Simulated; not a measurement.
C7H7F, SMILES `FCc1ccccc1`. The species carries charge 0 and has multiplicity 1.

```xyz
15

F    -2.6591    0.5560    1.2797
C    -1.4450    1.1947    1.1505
C    -0.4654    0.3747    0.3666
C     0.8195    0.8679    0.1621
C     1.7457    0.1353   -0.5601
C     1.3969   -1.1013   -1.0861
C     0.1186   -1.5950   -0.8837
C    -0.8114   -0.8610   -0.1600
H    -1.6272    2.1554    0.6567
H    -1.0647    1.3917    2.1586
H     1.0987    1.8343    0.5717
H     2.7439    0.5295   -0.7130
H     2.1213   -1.6762   -1.6512
H    -0.1611   -2.5600   -1.2911
H    -1.8106   -1.2460   -0.0009
```

What are the harmonic wavenumbers in cm⁻¹ at PBE0-D4/def2-TZVP (finite differences of forces, unscaled)? (Best estimate.)

The program gave: 7i, 193, 213, 409, 412, 466, 600, 630, 711, 742, 819, 861, 914, 965, 989, 1023, 1043, 1061, 1088, 1123, 1180, 1201, 1244, 1269, 1338, 1371, 1411, 1491, 1494, 1541, 1655, 1678, 3041, 3083, 3173, 3190, 3201, 3213, 3225.

Wall-clock times of runs on this molecule (15 atoms): PBE0-D4/def2-TZVP relaxation, 52 s; PBE0-D4/def2-TZVP vibrational analysis, 10 min. They ran on 4 threads of Arm Neoverse V1. The hosts were shared, and the program was a development build.
